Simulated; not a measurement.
Question: Charge is removed step by step from the 5s1/2 level of neutral mendelevium, starting from [Rn] 5f13 7s2. Code: a radial shooting solver on a logarithmic mesh with Libxc functionals. Model: Dirac Kohn-Sham, LDA (Slater exchange, Perdew-Wang correlation), spin-unpolarised, spherical densities, finite nucleus; open shells fill j = l - 1/2 first; Fermi nuclear charge, rms radius 5.89 fm (estimated from 0.836 A^(1/3) + 0.57 fm). At the starting occupation the eigenvalue is -451.21 eV. Estimate the energy to remove one whole electron from this level, the eigenvalue at the end, and how far E(n) bends from a straight line.

Answer: Delta-SCF 460.45 eV; final eigenvalue -470.24 eV; the deviation from the straight line is -2.383 eV at 0.5 electron removed, the largest on the grid computed. Slater's transition state (half an electron removed) gives 460.32 eV. Integrating minus the eigenvalue over the occupation (Janak's theorem) gives 460.45 eV. The mean slope of the eigenvalue, de/dn, is 19.0 eV per electron.

Timing: 5 timed runs behind this needed 0.19 to 0.22 s of wall time each (median 0.21 s), on one thread (processor not recorded).
